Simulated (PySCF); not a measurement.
Species: Si(vinyl)(SiH3)3, C2H12Si4.
Cartesian coordinates in Å at the PBE0-D3(BJ)/def2-SVP level; atoms count from 1:
```xyz
18
C2H12Si4 angstrom
Si    -0.0951    0.1817   -0.0613
C     -0.0571    0.1033    1.8227
C      0.4289   -0.9388    2.5075
H     -0.4466    0.9593    2.3888
H      0.8337   -1.8267    2.0073
H      0.4454   -0.9533    3.6029
Si     2.0956    0.2098   -0.8974
H      2.8272   -1.0163   -0.4478
H      2.8331    1.4146   -0.4048
H      2.0788    0.2334   -2.3935
Si    -1.2067    2.1081   -0.8011
H     -2.6211    2.1207   -0.3121
H     -1.2152    2.1415   -2.2963
H     -0.5194    3.3384   -0.2970
Si    -1.1830   -1.7009   -0.9375
H     -0.5033   -2.9517   -0.4746
H     -1.1400   -1.6643   -2.4327
H     -2.6114   -1.7420   -0.4954
```

The computed photoelectron lines, unassigned: C 1s: 290.07 (area 1), 290.21 (area 1) eV; Si 1s: 1845.43 (area 1), 1845.93 (area 3) eV; Si 2p3/2: 105.77 (area 1), 106.22 (area 3) eV.

Computed with delta-SCF UKS SCAN, pcX-2 on the ionised atom, pcseg-1 elsewhere, spin-free X2C (PySCF 2.14.0). One conformer (not necessarily the lowest) at the PBE0-D3(BJ)/def2-SVP geometry, without solvent, vibrations or thermal averaging.

(1) Assign the Si 1s lines to atoms.

(2) Which silicon gives which Si 2p3/2 line?

Answers

(1) 1845.43 eV: Si1 (silicon bonded to C and 3 Si); 1845.93 eV: Si7/Si11/Si15 (silicon bonded to Si and 3 H). The listed Si 1s values span 0.50 eV, from Si1 (bonded to C and 3 Si) to Si7/Si11/Si15 (bonded to 3 H and Si).

(2) 105.77 eV: Si1 (silicon bonded to C and 3 Si); 106.22 eV: Si7/Si11/Si15 (silicon bonded to Si and 3 H). The listed Si 2p3/2 values span 0.45 eV, from Si1 (bonded to C and 3 Si) to Si7/Si11/Si15 (bonded to 3 H and Si).

Bonded neighbours of each site: Si1: C and 3 Si; C2: C, H and Si; C3: C and 2 H; Si7/Si11/Si15: 3 H and Si.

Task: Which effective nuclear charge Zeff reproduces each element's mean 1s value in the hydrogen-like formula E = 13.606 eV × Zeff²?

Result: C (Z = 6): mean 290.1 eV, Zeff = 4.62, Z − Zeff = 1.38; Si (Z = 14): mean 1845.8 eV, Zeff = 11.65, Z − Zeff = 2.35. Means run over the listed sites, weighted by atom count.

One atom of each set of topologically equivalent atoms was ionised and stands for the set; in this conformer not all members are related by symmetry, and their own values weren't computed. Spin–orbit and ligand-field terms were added within each 2p shell after the spin-free SCF. 2p1/2 minus 2p3/2 (ligand field included): Si 0.62 eV.

Timing: the PySCF run behind this (18 atoms in its input) took 46 s of wall time on one thread of Intel Xeon 6975P-C, with a peak memory of 0.9 GiB. The host was shared with other jobs.
